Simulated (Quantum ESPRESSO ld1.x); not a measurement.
All-electron atom: Bk2+ in [Rn] 5f9. Method: scalar-relativistic Kohn-Sham, LDA (Slater exchange, Perdew-Wang correlation), spin-polarised, spherical densities, point nucleus; open shells are filled with parallel spins first; computed with ld1.x of Quantum ESPRESSO 7.5.

X-ray form factor f0, the Fourier transform of the density (f0(0) = 95):

sin(theta)/lambda (1/angstrom)  f0 (electrons)
0.05                                    94.011
0.1                                     91.245
0.15                                    87.215
0.2                                     82.528
0.25                                    77.703
0.3                                     73.077
0.4                                     64.971
0.5                                     58.383
0.6                                     52.931
0.8                                     44.306
1                                       37.805
1.25                                    31.563
1.5                                     26.545
2                                       19.192

Run time: the calculation behind this took 1.2 s (wall time) on one thread (processor not recorded).
